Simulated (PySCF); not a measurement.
Species: C9H9N.
SMILES with atom numbers: `[CH:1]#[C:2]/[C:3]([C:4]#[N:5])=[CH:6]\[CH2:7][C:8](=[CH2:9])[CH3:10]` (hydrogens: H11 on C1; H12 on C6; H13, H14 on C7; H15, H16 on C9; H17, H18, H19 on C10)

Method used: PBE0-D3(BJ)/def2-SVP geometry optimisation, gas phase (PySCF).

(1) Give the optimised bond lengths and angles.

Results:

(1) 
```csv
bond,length (Å)
C1≡C2,1.212
C2–C3,1.430
C3–C4,1.438
C4≡N5,1.159
C3=C6,1.355
C6–C7,1.490
C7–C8,1.516
C8=C9,1.337
C8–C10,1.498
C1–H11,1.075
C6–H12,1.094
"C7–H13, C7–H14",1.102
C9–H15,1.094
C9–H16,1.093
"C10–H17, C10–H18, C10–H19",1.101
```

Bonds in one row agree within 0.01 Å and their mean is given. A selection of angles:
```csv
angle,degrees
C2–C1–H11,179.5
C1–C2–C3,179.2
C2–C3–C4,116.7
C2–C3–C6,123.6
C4–C3–C6,119.7
C3–C4–N5,179.8
C3–C6–C7,125.2
C3–C6–H12,117.5
C7–C6–H12,117.2
C6–C7–C8,111.4
C6–C7–H13,108.8
C8–C7–H13,109.1
H13–C7–H14,108.0
C7–C8–C9,121.1
C7–C8–C10,115.9
C9–C8–C10,123.1
C8–C9–H15,121.7
C8–C9–H16,121.2
H15–C9–H16,117.1
C8–C10–H17,111.2
H17–C10–H18,106.3
H17–C10–H19,108.3
```

Torsions: C2–C3–C6–C7 1° (synperiplanar); C3–C6–C7–C8 111° (anticlinal); C6–C7–C8–C9 112° (anticlinal). The mirror-image conformer, all signs reversed, is as good.

The C–C distances run from 1.212 Å (C1≡C2, drawn triple) to 1.516 Å (C7–C8, drawn single), a spread of 0.304 Å. Of the pairs four or more bonds apart, C2···H14 is among the closest relative to their van der Waals radii: 2.56 Å, 88 % of the sum of Bondi's values.

Point group: C1 (no symmetry element, even within 0.4 Å). Whether it is a minimum is left open (no frequencies). One conformer, not necessarily the lowest.

The run took 3.0 min wall on one thread of an Arm Neoverse V1, no GPU, shared host. These figures are those of the optimisation.
